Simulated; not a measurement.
Results of a calculation; reference values are marked as such.
Task: Species: Pa II. Configuration: [Rn] 5f2 7s2. Level of theory: Dirac Kohn-Sham, PBE, spin-unpolarised, spherical densities, point nucleus; open shells are shared between the two j in proportion to 2j + 1; speed of light set to 205.554 atomic units (1.5 times the physical value, a model run) (a radial shooting solver on a logarithmic mesh with Libxc functionals).

Spin-orbit splittings of the eigenvalues, e(l+1/2) - e(l-1/2), with zeta = 2 splitting/(2l+1) and mean radii in bohr:

| shell | occ. | splitting (eV) | zeta (eV) | <r> j=l-1/2 | <r> j=l+1/2 |
|---|---|---|---|---|---|
| 2p | 6 | 1329 | 886.0 | 0.05363 | 0.05779 |
| 3p | 6 | 302.0 | 201.3 | 0.1546 | 0.1619 |
| 3d | 10 | 74.32 | 29.73 | 0.1401 | 0.1425 |
| 4p | 6 | ? | ? | 0.3514 | 0.3661 |
| 4d | 10 | 17.33 | 6.932 | 0.3631 | 0.3679 |
| 4f | 14 | 4.736 | 1.353 | 0.3573 | 0.3597 |
| 5p | 6 | 18.08 | 12.05 | 0.7667 | 0.7986 |
| 5d | 10 | 3.272 | 1.309 | 0.8964 | 0.9085 |
| 5f | 2 | 0.3815 | 0.1090 | 1.417 | 1.433 |
| 6p | 6 | 2.961 | 1.974 | 1.824 | 1.915 |

Estimate the 4p splitting.

Result: 77.66 eV (zeta = 51.77 eV).

The run behind this took 0.28 s (wall time) on one thread (processor not recorded).
